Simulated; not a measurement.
Task: All-electron atom: Am75+ in [Ar] 3d2. Method: scalar-relativistic Kohn-Sham, PBE, spin-polarised, spherical densities, finite nucleus; open shells are filled with parallel spins first (spin-orbit coupling, left out, can overturn this in heavy ions); Fermi nuclear charge, rms radius 5.9048 fm; computed with a radial shooting solver on a logarithmic mesh with Libxc functionals. Some entries of the table are withheld. Estimate them.

orbital,occ.,eigenvalue (eV),<r^2> (bohr^2),<1/r> (bohr^-1)
1s up,1,-131752.9,0.0002389,130.0
1s down,1,-131752.7,0.0002389,130.0
2s up,1,-29944.23,0.003508,30.86
2s down,1,-29930.16,0.003505,30.87
2p up,3,-25727.30,0.003172,25.33
2p down,3,-25715.07,0.003169,25.34
3s up,1,-11584.80,0.02064,11.97
3s down,1,-11566.37,0.02067,11.95
3p up,3,-10384.49,(1),10.42
3p down,3,-10366.70,(2),10.41
3d up,2,-9548.822,0.01736,(3)
3d down,0,-9526.104,0.01740,(4)

Result: 
(1) 3p up <r^2> (bohr^2): 0.02170
(2) 3p down <r^2> (bohr^2): 0.02174
(3) 3d up <1/r> (bohr^-1): 9.638
(4) 3d down <1/r> (bohr^-1): 9.630

The calculation behind this took 0.13 s on one thread (processor not recorded).
